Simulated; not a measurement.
Reactions of CH₆SeSi (`C[Se][SiH3]`).

Program: an electronic-structure code. Geometries: PBE0-D4/def2-TZVP. ΔE: electronic, gas phase. CBS: MP2 limit from def2 TZ/QZ plus the TZ coupled-cluster correction, frozen cores. This one scheme is used for every species. Double bonds are as drawn, so ΔE can hold a change between cis and trans. Functionals use def2-TZVPP. def2 core potentials past Kr. For Ga, Ge, Se, Sn outer-core shells are correlated without core-valence functions, which leaves a few kJ/mol of doubt a bond. Scalar relativity is left out up to krypton. One conformer a species, not always the lowest.

```csv
reaction,HF/CBS(def2) (kJ/mol),B2PLYP (kJ/mol),PBE0-D4 (kJ/mol),ωB97M-V (kJ/mol),CCSD(T)/CBS(def2) (kJ/mol)
`C[Se][SiH3]` + `[AlH2][BH][GeH3]` → `C[Se][BH][AlH2]` + `[SiH3][GeH3]`,-48,-70,-74,-68,-68
`C[Se][SiH3]` + `C[SiH3]` → `[SiH3]C[Se][SiH3]` + CH₄,8,0,-3,-2,-5
`C[Se][SiH3]` + `[F][Al]([F])[SeH]` → `C[Se][Al]([F])[F]` + `[SiH3][SeH]`,4,5,5,5,5
`C[Se][SiH3]` + `CB[SiH2]N` → `N[SiH2][Se][SiH3]` + `CBC`,-158,-157,-159,-163,-160
`C[Se][SiH3]` + `CCOC(F)F` → `CC[Se][SiH3]` + `COC(F)F`,15,12,11,13,10
`C[Se][SiH3]` + `B[S][GaH][Cl]` → `C[Se][GaH][Cl]` + `BS[SiH3]`,-15,-18,-17,-17,-17
`C[Se][SiH3]` + `B/C=[CH]\[GaH][SiH3]` → `B/C=C/[Se][SiH3]` + `[CH3][GaH][SiH3]`,-10,-16,-12,-7,-8
`C[Se][SiH3]` + `C=NCS` → `C=NCS[SiH3]` + `C[SeH]`,5,2,1,0,3
`C[Se][SiH3]` + `[PH2][SnH2][SH]` → `C[Se]P` + `[SiH3][SnH2][SH]`,50,48,45,49,50
`C[Se][SiH3]` + `BN[SiH2]Cl` → `BN([SiH3])[SiH2]Cl` + `C[SeH]`,16,21,27,19,20
```

Largest T1 diagnostic: 0.014, for `BS[SiH3]`.

Wall-clock times of runs on species here (5 to 13 atoms): PBE0-D4/def2-TZVPP single point (30 runs), 0.25 to 7 s each on 2 to 4 threads, plus one NVIDIA H100 GPU for one of the runs; PBE0-D4/def2-TZVP vibrational analysis (25 runs), 1.7 s to 5.4 min each on 2 to 4 threads, plus one NVIDIA H100 GPU for 2 of the runs. They ran on various AMD EPYC, Arm Neoverse and Intel Xeon processors (where recorded). Some hosts and some GPUs were shared, and the program was a development build.
